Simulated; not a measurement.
The aim was a calculation of H₂S, charge +1, doublet, at a GFN2-xTB geometry (a state made from the parent by changing its charge; the spin is typed, not shown lowest) with CCSD/6-31G* run with an electronic-structure code.

Input for the program:
Input:
```yaml
crystal:
  periodic: [false, false, false]
  atoms:
    - {symbol: S, position_ang: [-0.00036152, -0.00213359, 0.10390253]}
    - {symbol: H, position_ang: [-0.03847239, 1.00861520, -0.81100328]}
    - {symbol: H, position_ang: [0.04425671, -0.97447779, -0.85143727]}
basis:
  gaussian:
    orbitals: 6-31G*
total_charge: 1
magnetization: {spin_polarized: true, initial_magnetization: 1}
correlation: {method: ccsd, frozen_orbitals: {"S": 0}}
```

Output, abridged:

```
Functional definition: HF
Error: "frozen_orbitals" has no count for H
```

Question: Find the mistake and give the fix.

Answer: frozen_orbitals names only one element. The program stops before any SCF cycle: `Error: "frozen_orbitals" has no count for H`. Mend: name every element, or drop it.
```diff
 magnetization: {spin_polarized: true, initial_magnetization: 1}
-correlation: {method: ccsd, frozen_orbitals: {"S": 0}}
+correlation: {method: ccsd}
```
The mended run converges to -398.44983 Eh with the default frozen core: dropping the key leaves the 5 core orbitals of S uncorrelated. To correlate all electrons, as `"S": 0` asked, keep the key and give H a count of 0 too.
